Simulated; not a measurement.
**Match the barriers**

Saddle point of CH₆BF₂N, singlet (BNH₂F₂ ([NH2][B]([F])[F]) + CH₄ → CH₃BF₂ ([CH3][B]([F])[F]) + NH₃ (still joined by a long B–N bond); bonds formed: B1–C6, N2–H5; bonds broken: H5–C6; bonds weakened to dative contacts: B1–N2), PBE0-D4/def2-TZVP structure:

B1  (-0.293, 0.386, -0.609)
N2  (1.258, 0.267, -0.617)
F3  (-0.884, -0.328, -1.600)
F4  (-0.726, 1.658, -0.417)
H5  (0.566, -0.274, 0.382)
C6  (-0.668, -0.518, 0.959)
H7  (1.778, 1.119, -0.472)
H8  (1.663, -0.320, -1.332)
H9  (-1.726, -0.328, 0.776)
H10  (-0.544, -1.602, 1.008)
H11  (-0.425, -0.061, 1.922)
(Å)

Program: an electronic-structure code. Basis: def2-TZVPP, with def2-QZVPP for the basis limit. Cores are frozen in the correlated methods. B3LYP uses VWN-RPA correlation. Extrapolation: Hartree–Fock as exp(−7.88 √X), correlation as X^−2.97. Four methods, as single points on the PBE0-D4 structures, gave these electronic barriers from the start structure: 162.9, 234.2, 245.6, 322.5 kJ/mol.

Task: The methods were, in alphabetical order, B3LYP-D4, HF, MP2, SPW92. Which gave which? (Judge from chemistry; the calculation decides.)

Result: Computed: SPW92 162.9; MP2 234.2; B3LYP-D4 245.6; HF 322.5 kJ/mol. For comparison, CCSD(T) at an estimated basis limit (MP2 extrapolated from triple and quadruple zeta, plus CCSD(T) − MP2 in triple zeta) gives 241.4 kJ/mol.

T1 diagnostic: at most 0.011. The start structure is not quite a true minimum (one mode of 46i cm⁻¹).

Labels in which every atom is bracketed show which atoms are joined, not bond orders.

For scale, one of the runs: CCSD(T)/def2-TZVPP, 239 basis functions, launched by `dft run in.yaml --threads 4 --pin off --events-out ev --progress --plain --max-ram 9574MiB`. Time: 2.3 min of wall clock on 4 CPU threads of an Arm Neoverse V2; the host was shared. Peak host memory: 5 GiB.
